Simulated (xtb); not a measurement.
F5Si2, charge +1, singlet, geometry from GFN2-xTB (a state made from the parent by changing its charge). Base run: GFN2-xTB (xtb).

Geometry (Å):
```xyz
7

F      2.0494    -1.4724     0.0853
Si     1.2388    -0.1420     0.0121
F      2.3147     0.9855    -0.0424
Si    -1.0857     0.1171    -0.0083
F     -1.6008    -0.3188     1.3951
F     -1.3706     1.6231    -0.2842
F     -1.6308    -0.7788    -1.1596
```
Charge +1, spin multiplicity 1.
All else is at xtb's defaults.
Base energy -26.91908 Eh.

Each row names what was changed in the base input (with any setting that the change needs).

| change | ΔE vs base (kcal/mol) | HOMO-LUMO gap (eV) | G_solv (kcal/mol) | SCF cycles |
|---|---|---|---|---|
| base | 0.000 | 4.21 | - | 12 |
| alpb = toluene | -37.78 | 4.26 | -37.87 | 13 |
| alpb = chcl3 | -41.97 | 4.32 | -42.16 | 12 |
| acc = 0.1 | 0.000 | 4.21 | - | 14 |
| etemp = 10000 | -11.71 | 4.57 | - | 14 |
| etemp = 5000 | -0.404 | 4.24 | - | 12 |
| acc = 30 | 0.000 | 4.21 | - | 10 |
| acc = 0.0001 | 0.000 | 4.21 | - | 20 |
| gbsa = chcl3 | -42.86 | 4.32 | -43.06 | 13 |

ALPB and GBSA are two models with their own fitted parameters for each solvent, which aren't always the measured dielectric constant.
